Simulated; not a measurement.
Reactions of `C=[N][AlH][NH2]`.

Computed with an electronic-structure code on PBE0-D4/def2-TZVP structures; ΔE is electronic, products minus reactants. CCSD(T)/CBS adds triple-zeta CCSD(T) − MP2 to the extrapolated MP2 energy (def2 sets, frozen cores). This one scheme is used for every species. For Br, Ge outer-core shells are correlated without core-valence functions, which leaves a few kJ/mol of doubt a bond. Scalar relativity is left out up to krypton. Each species was taken in one conformer, which may not be the lowest.

Q: Order these by ΔE at CCSD(T)/CBS, lowest first. (An estimate is asked.)
A. `C=[N][AlH][NH2]` + H₂O → `[NH2][AlH][OH]` + `C=N`
B. `C=[N][AlH][NH2]` + `[CH3][GeH3]` → `[NH2][AlH][CH2][GeH3]` + `C=N`
C. `C=[N][AlH][NH2]` + `C[NH][Al]([NH2])[OH]` → `C=[N][Al]([NH2])[OH]` + `C[NH][AlH][NH2]`
D. `C=[N][AlH][NH2]` + `FC[SiH2]Br` → `C=[N][AlH][SiH2]Br` + `NCF`
E. `C=[N][AlH][NH2]` + `O=CC=O` → `[NH2][AlH][CH]=O` + `C=NC=O`
F. `C=[N][AlH][NH2]` + NH₃ → `[NH2][AlH][NH2]` + `C=N`

A: A (-68.8 kJ/mol), F (-21.1 kJ/mol), C (+2.5 kJ/mol), B (+55.5 kJ/mol), E (+74.4 kJ/mol), D (+89.7 kJ/mol).

Largest T1 diagnostic: 0.016, for `C=NC=O`.

Wall-clock times of runs on species here (3 to 12 atoms): PBE0-D4/def2-TZVP relaxation (17 runs), 0.8 s to 2 min each; PBE0-D4/def2-TZVP vibrational analysis (14 runs), 0.8 s to 3.6 min each. They ran on 2 to 4 threads of various AMD EPYC, Arm Neoverse and Intel Xeon processors (where recorded). Some hosts were shared, and the program was a development build.
